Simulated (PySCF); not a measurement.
C6H8FOS (doublet state).
Z-matrix (Å and degrees, GFN2-xTB geometry), rows numbered from 1:
```
C 
C   1  1.4826
C   2  1.3779  1  123.75
C   3  1.3765  2  124.49  1  -178.52
S   4  1.7856  3  115.87  2   177.81
O   5  1.4678  4  106.58  3   -91.20
C   5  1.8843  4   88.37  3    14.13
F   7  1.3730  5  106.90  4    96.27
C   3  1.5099  2  122.28  1     0.16
H   1  1.0910  2  110.97  3    50.42
H   1  1.0931  2  110.74  3   -68.00
H   1  1.0860  2  110.99  3   171.79
H   2  1.0788  1  118.11  3   179.94
H   4  1.0733  3  124.77  2     0.02
H   7  1.0929  5  108.92  4  -147.85
H   9  1.0916  3  111.30  2    44.06
H   9  1.0921  3  109.60  2   -76.08
```

The hyperfine couplings belong to this conformer and change with its torsions.

Identity: `C[CH]C1=C[S@@](=O)[C@H](F)C1` [radical].

Computed with UKS B3LYP, pcH-1 on C F H O S, non-relativistic, mean-field spin-orbit, GIAO (PySCF 2.14.0). Isolated species at its GFN2-xTB geometry (one conformer only). A GFN2-xTB geometry isn't a minimum of the functional, and hyperfine couplings can be far from their values at a DFT geometry. Stability of the SCF solution: not tested. ⟨S²⟩ is 0.775 where a pure state has 0.75.

(1) Match the computed a_iso(13C) values +58.7, +55.7, -45.4, -22.0, +4.7, -2.2 MHz with the sites C1; C2; C3; C4; C7; C9.

(2) Match the computed a_iso(1H) values +52.5, -40.7, -36.5, -19.5, -10.8, +1.9 MHz (means over equivalent nuclei) with the sites H10/H11/H12; H13; H14; H15; H16; H17.

## Answers

(1) 
```tsv
site	a_iso (MHz)	ρ(0) (bohr⁻³)	position	distance from C2 (Å)	spin population	largest |T| (MHz)
C1	-22.0	-0.0196	1 bond from C2	1.48	-0.05	1.9
C2	+55.7	+0.0496	largest spin population	0.00	+0.65	102.7
C3	-45.4	-0.0404	1 bond from C4	1.38	-0.24	26.5
C4	+58.7	+0.0523	a main spin site	2.44	+0.59	92.9
C7	-2.2	-0.0020	2 bonds from C4	3.75	0.00	1.1
C9	+4.7	+0.0042	2 bonds from C4	2.53	+0.02	1.2
```

(2) 
```tsv
site	a_iso (MHz)	ρ(0) (bohr⁻³)	position	distance from C2 (Å)	bound to	spin population there	largest |T| (MHz)
H10/H11/H12	+52.5	+0.0118	2 bonds from C2	2.13	C1	-0.05	5.9
H13	-40.7	-0.0091	1 bond from C2	1.08	C2	+0.65	23.7
H14	-36.5	-0.0082	1 bond from C4	2.78	C4	+0.59	21.6
H15	+1.9	+0.0004	3 bonds from C4	4.64	C7	0.00	1.8
H16	-10.8	-0.0024	3 bonds from C2	2.77	C9	+0.02	3.0
H17	-19.5	-0.0044	3 bonds from C2	2.94	C9	+0.02	2.6
```

ρ(0) is the spin density at the nucleus and T the dipolar tensor; a_iso includes a spin–orbit part; entries for several nuclei are means. Largest spin populations (Mulliken): C2 (+0.65), C4 (+0.59) and C3 (-0.24). The positive populations add up to 1.36 and the negative ones to -0.36, together 2S = 1. The angles at C2 add up to 360.0°, so it is planar; its axial dipolar tensor and the negative coupling of its proton fit spin in a p orbital normal to that plane. Main spin sites, with 60 % or more of the largest population: C2, C4; positions count bonds from the nearest.

Nuclei that the bonding pattern makes equivalent are averaged, as if the motion that swaps them (rotation, inversion, ring flip) were fast. The three 1H nuclei of mean +52.5 MHz run from 3.7 to 89.5 MHz in the frozen geometry.

Timing: the PySCF run behind this (17 atoms in its input) needed 2.2 min of wall time on one thread of Arm Neoverse V2, with a peak memory of 1.1 GiB. The host was shared with other jobs.
